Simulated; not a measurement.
Pu4+, 90 electrons, occupied as [Hg] 5f4 6p5 6f1 (not the ground configuration). All-electron calculation, scalar-relativistic Kohn-Sham, HCTH/407, spin-unpolarised, spherical densities, finite nucleus; Fermi nuclear charge, rms radius 5.8948 fm. Program: a radial shooting solver on a logarithmic mesh with Libxc functionals.

Normalised radial functions P(r) = r R(r), r in bohr:

| r | 6p | 5f |
|---|---|---|
| 0.002621 | 0.0118 | 0.0000 |
| 0.003075 | 0.0151 | 0.0000 |
| 0.003609 | 0.0193 | 0.0000 |
| 0.004235 | 0.0245 | 0.0000 |
| 0.00497 | 0.0311 | 0.0000 |
| 0.005832 | 0.0393 | 0.0000 |
| 0.006844 | 0.0493 | 0.0000 |
| 0.008032 | 0.0614 | 0.0001 |
| 0.009426 | 0.0756 | 0.0001 |
| 0.01097 | 0.0912 | 0.0002 |
| 0.01288 | 0.1095 | 0.0004 |
| 0.01511 | 0.1290 | 0.0007 |
| 0.01773 | 0.1485 | 0.0012 |
| 0.02081 | 0.1659 | 0.0020 |
| 0.02442 | 0.1785 | 0.0035 |
| 0.02866 | 0.1823 | 0.0060 |
| 0.03363 | 0.1730 | 0.0101 |
| 0.03947 | 0.1462 | 0.0167 |
| 0.04631 | 0.0988 | 0.0270 |
| 0.05435 | 0.0307 | 0.0430 |
| 0.06378 | -0.0531 | 0.0667 |
| 0.07485 | -0.1411 | 0.1005 |
| 0.08713 | -0.2114 | 0.1440 |
| 0.1023 | -0.2494 | 0.2030 |
| 0.12 | -0.2292 | 0.2741 |
| 0.1408 | -0.1401 | 0.3525 |
| 0.1652 | 0.0077 | 0.4280 |
| 0.1939 | 0.1775 | 0.4851 |
| 0.2276 | 0.3114 | 0.5046 |
| 0.267 | 0.3484 | 0.4675 |
| 0.3134 | 0.2525 | 0.3603 |
| 0.3678 | 0.0363 | 0.1810 |
| 0.4316 | -0.2323 | -0.0578 |
| 0.5065 | -0.4494 | -0.3284 |
| 0.5943 | -0.5159 | -0.5928 |
| 0.6919 | -0.3931 | -0.8008 |
| 0.8119 | -0.0907 | -0.9428 |
| 0.9528 | 0.2997 | -0.9911 |
| 1.118 | 0.6595 | -0.9509 |
| 1.312 | 0.8907 | -0.8420 |
| 1.54 | 0.9470 | -0.6899 |
| 1.807 | 0.8424 | -0.5208 |
| 2.121 | 0.6369 | -0.3582 |
| 2.488 | 0.4114 | -0.2228 |
| 2.92 | 0.2271 | -0.1246 |
| 3.427 | 0.1046 | -0.0610 |
| 4.022 | 0.0393 | -0.0255 |
| 4.682 | 0.0124 | -0.0093 |
| 5.494 | 0.0029 | -0.0026 |
| 6.447 | 0.0005 | -0.0006 |
| 7.566 | 0.0001 | -0.0001 |
| 8.879 | 0.0000 | 0.0000 |
| 10.42 | 0.0000 | 0.0000 |
| 12.23 | 0.0000 | 0.0000 |

6p: eigenvalue -66.596 eV, 4 radial nodes at r = 0.0578, 0.164, 0.376, 0.844 bohr, <r> = 1.63 bohr, 90 % of the charge inside 2.30 bohr. 5f: eigenvalue -50.184 eV, 1 radial node at r = 0.416 bohr, <r> = 1.19 bohr, 90 % of the charge inside 1.84 bohr.

Time and hardware: the run behind this took 0.28 s of wall time on one thread (processor not recorded).
